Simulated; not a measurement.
`Cc1cc(C)on1` + H₂ → `Cc1ccno1` + CH₄ at 600 K and 1 bar (hydrogenolysis of a C–C bond).

Computed with an electronic-structure code on PBE0-D4/def2-TZVP structures; ΔE is electronic, products minus reactants. CCSD(T)/CBS adds triple-zeta CCSD(T) − MP2 to the extrapolated MP2 energy (def2 sets, frozen cores). This one scheme is used for every species.

| species | CCSD(T)/CBS energy (Eh) | H − E (kJ/mol) | S (J/(mol·K)) |
| --- | --- | --- | --- |
| `Cc1cc(C)on1` | -324.30337 | 365.4 | 443.5 |
| H₂ | -1.17544 | 43.9 | 150.8 |
| `Cc1ccno1` | -285.03494 | 278.4 | 386.8 |
| CH₄ | -40.46206 | 140.4 | 215.7 |

H − E and S are ideal-gas, rigid-rotor, harmonic terms from PBE0-D4/def2-TZVP. For small species the MP2-based limit differs from directly extrapolated CCSD(T) by up to some mEh (0.8 for H₂); such offsets cancel only in part. 1 Eh = 2625.50 kJ/mol, R = 8.31446 J/(mol·K).

Task: By hand: ΔE, ΔH, ΔS and ΔG.

Result: ΔE = (-285.03494) + (-40.46206) − (-324.30337) − (-1.17544) = -0.01819 Eh = -47.8 kJ/mol. Δ(H − E) = 278.4 + 140.4 − 365.4 − 43.9 = 9.5, so ΔH = -38.3 kJ/mol. ΔS = 386.8 + 215.7 − 443.5 − 150.8 = 8.2 J/(mol·K). ΔG = -38.3 − 600 × (8.2)/1000 = -43.2 kJ/mol.

Task: By hand: the equilibrium constant, and the temperature at which ΔG would vanish if ΔH and ΔS stayed fixed.

Result: log₁₀ K = −ΔG/(RT ln 10) = 3.8. ΔH and −TΔS have one sign here, so there is no such temperature.

The number of gas molecules stays the same, so ΔS is small and ΔH decides. A doubt of 5 kJ/mol in ΔE shifts log₁₀ K by 0.4 here. These are equilibria of isolated gas molecules and say nothing of rates. Largest T1 diagnostic: 0.015 (customary marks: 0.02 for closed shells, 0.045 for open ones).

Wall times of runs on species here (2 to 14 atoms): PBE0-D4/def2-TZVP relaxation (4 runs), 0.15 to 32 s each on 2 to 4 threads, plus one NVIDIA H100 GPU for one of the runs; PBE0-D4/def2-TZVP vibrational analysis (4 runs), 0.15 s to 2.6 min each on 2 to 4 threads, plus one NVIDIA H100 GPU for one of the runs. They ran on AMD EPYC 7R13 or Intel Xeon Platinum 8488C (where recorded). Some hosts and some GPUs were shared with other jobs. The program was a development build.
